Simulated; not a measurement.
Radius at which the density falls to 0.001 e/bohr^3 (bohr) across the periodic table, ions of charge +4 in their NIST ground configurations, period by period with the f blocks last; some elements are not shown. Calculated with a radial shooting solver on a logarithmic mesh with Libxc functionals: Dirac Kohn-Sham, LDA (Slater exchange, Perdew-Wang correlation), spin-unpolarised, spherical densities, finite nucleus; open shells fill j = l - 1/2 first; Fermi nuclear charge, rms radius of each element as measured or else 0.836 A^(1/3) + 0.57 fm.

C 1.06  N 2.16  O 2.13  F 2.07  Ne 2.01
Mg 1.89  Al 1.84  Si 1.79  P 2.75  S 2.80  Cl 2.82  Ar 2.78
K 2.72  Ca 2.65  Sc 2.59  Ti 2.52  V 2.54  Cr 2.54  Mn 2.52  Fe 2.51  Co 2.48  Ni 2.46  Cu 2.43  Zn 2.40  Ga 2.38  Ge 2.35  As 2.83  Se 2.92  Br 3.03  Kr 3.04
Rb 3.02  Sr 2.99  Zr 2.89  Nb 2.99  Mo 3.03  Tc 3.03  Ru 3.00  Rh 2.97  Pd 2.93  Ag 2.89  Cd 2.85  In 2.81  Sn 2.77  Sb 3.12  Te 3.23  I 3.36  Xe 3.39
Cs 3.40  Ba 3.38  Lu 2.90  Hf 2.88  Ta 3.05  W 3.13  Re 3.16  Os 3.16  Ir 3.15  Pt 3.13  Au 3.10  Hg 3.07  Tl 3.04  Pb 3.01  Bi 3.19  Po 3.27  At 3.40  Rn 3.44
Fr 3.51  Ra 3.53  Lr 3.09  Rf 3.06  Db 3.24  Sg 3.33  Bh 3.37  Hs 3.37
La 3.34  Ce 3.30  Pr 3.26  Nd 3.23  Pm 3.19  Sm 3.16  Eu 3.12  Gd 3.09  Tb 3.06  Dy 3.03  Ho 3.00  Er 2.98  Tm 2.95  Yb 2.93
Ac 3.52  Th 3.50  Pa 3.47  U 3.44  Np 3.40  Pu 3.36  Am 3.33  Cm 3.29  Bk 3.26  Cf 3.23  Es 3.20  Fm 3.17  Md 3.14  No 3.11

Cost: 101 timed runs behind this took 0.03 to 4.9 s of wall time each (median 0.18 s), on one thread (processor not recorded).
